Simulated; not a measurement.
Task: All-electron atom: Mt I in [Rn] 5f14 6d7.5 7s1.5 (fractional occupations, a model configuration). All-electron calculation, Dirac Kohn-Sham, PBE, spin-unpolarised, spherical densities, point nucleus; open shells fill j = l - 1/2 first. Program: a radial shooting solver on a logarithmic mesh with Libxc functionals.

Spin-orbit splittings of the eigenvalues, e(l+1/2) - e(l-1/2), with zeta = 2 splitting/(2l+1) and mean radii in bohr:

| shell | occ. | splitting (eV) | zeta (eV) | <r> j=l-1/2 | <r> j=l+1/2 |
|---|---|---|---|---|---|
| 2p | 6 | 9337 | 6225 | 0.03314 | 0.04605 |
| 3p | 6 | 2245 | 1496 | 0.1037 | 0.1268 |
| 3d | 10 | 394.6 | 157.8 | 0.1082 | 0.1145 |
| 4p | 6 | 632.3 | 421.5 | 0.2362 | 0.2786 |
| 4d | 10 | 104.5 | 41.79 | 0.2704 | 0.2818 |
| 4f | 14 | 30.37 | 8.677 | 0.2616 | 0.2669 |
| 5p | 6 | 176.5 | 117.7 | 0.4882 | 0.5732 |
| 5d | 10 | 25.22 | 10.09 | 0.6110 | 0.6373 |
| 5f | 14 | ? | ? | 0.7686 | 0.7883 |
| 6p | 6 | 33.47 | 22.31 | 1.082 | 1.333 |
| 6d | 7.5 | 2.123 | 0.8493 | 1.919 | 2.119 |

Estimate the 5f splitting.

Result: 4.904 eV (zeta = 1.401 eV).

Timing: the calculation behind this took 0.21 s on one thread (processor not recorded).
